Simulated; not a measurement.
Reaction (ligand exchange at a B–C bond): `BC1BOCO1` + `C=C(N)O` → `BOC(=C)N` + `B1COCO1`

Gas-phase electronic energies from the program, PBE0-D4/def2-TZVP geometries. CCSD(T)/CBS is the MP2 limit (def2-TZVPP, def2-QZVPP) plus CCSD(T) − MP2 in def2-TZVPP, frozen cores. Functionals use def2-TZVPP. B3LYP here is the variant with VWN-RPA as its local correlation; programs differ in this. One conformer a species, not always the lowest.

`BC1BOCO1`:

```xyz
12

B     0.907    1.596    0.735
C    -0.110    0.651    0.087
B    -0.403   -0.660    0.935
O    -0.424   -1.691    0.068
C    -0.267   -1.193   -1.259
O     0.260    0.091   -1.177
H     0.572    2.185    1.721
H     2.012    1.720    0.301
H    -1.099    1.156    0.037
H    -0.611   -0.816    2.095
H    -1.260   -1.204   -1.732
H     0.424   -1.834   -1.811
```

`C=C(N)O`:

```xyz
9

C    -0.259    0.606   -1.003
C     0.154   -0.115    0.046
N    -0.650   -0.735    0.975
O     1.453   -0.386    0.321
H    -1.308    0.809   -1.158
H     0.446    0.971   -1.737
H    -0.235   -0.809    1.891
H    -1.601   -0.407    0.993
H     1.999    0.066   -0.328
```

`BOC(=C)N`:

Z-matrix (Å, degrees):
```
B
O 1 1.347
H 1 1.194 2 115.8
H 1 1.199 2 122.6 3 178.9
C 2 1.369 1 127.9 3 179.2
N 5 1.379 2 115.6 1 -11.1
C 5 1.332 2 117.9 1 172.8
H 6 1.007 5 113.5 2 171.9
H 6 1.008 5 115.3 2 39.9
H 7 1.081 5 120.9 2 -178.7
H 7 1.079 5 119.7 2 2.7
```

`B1COCO1`:

Z-matrix (Å, degrees):
```
C
O 1 1.432
B 1 1.571 2 101.8
H 1 1.102 2 111.1 3 120.0
H 1 1.093 2 108.5 3 -122.5
C 2 1.392 1 108.4 3 -20.5
O 3 1.350 1 107.3 2 10.9
H 3 1.191 1 131.8 2 -169.9
H 6 1.100 2 111.9 1 -94.8
H 6 1.092 2 109.3 1 142.8
```

```tsv
level	ΔE (eV)
B3LYP-D4	-1.15
PBE	-1.07
```

Q: What does CCSD(T)/CBS give? (An estimate is asked.)

A: the program gave: -1.11 eV. The listed levels differ from it by -0.04, 0.04 eV.

Largest T1 diagnostic among the species: 0.014.

CCSD(T)/CBS has its own doubt, a few kJ/mol and more with outer-core shells, so smaller differences from it don't rank the levels.

Wall times of runs on species here (9 to 12 atoms): PBE0-D4/def2-TZVPP single point (4 runs), 2 to 4.2 s each on 2 to 4 threads; B3LYP-D4/def2-TZVPP single point (4 runs), 3.4 to 6 s each on 2 to 4 threads; MP2/def2-QZVPP single point (4 runs), 17 to 31 s each on 2 to 4 threads; PBE0-D4/def2-TZVP relaxation (4 runs), 23 to 40 s each on 2 to 4 threads; CCSD(T)/def2-TZVPP single point (4 runs), 99 s to 4.2 min each on 2 to 4 threads; PBE0-D4/def2-TZVP vibrational analysis (2 runs), 2.1 to 2.6 min each on 2 threads. They ran on various Arm Neoverse and Intel Xeon processors. The hosts were shared, and the program was a development build.
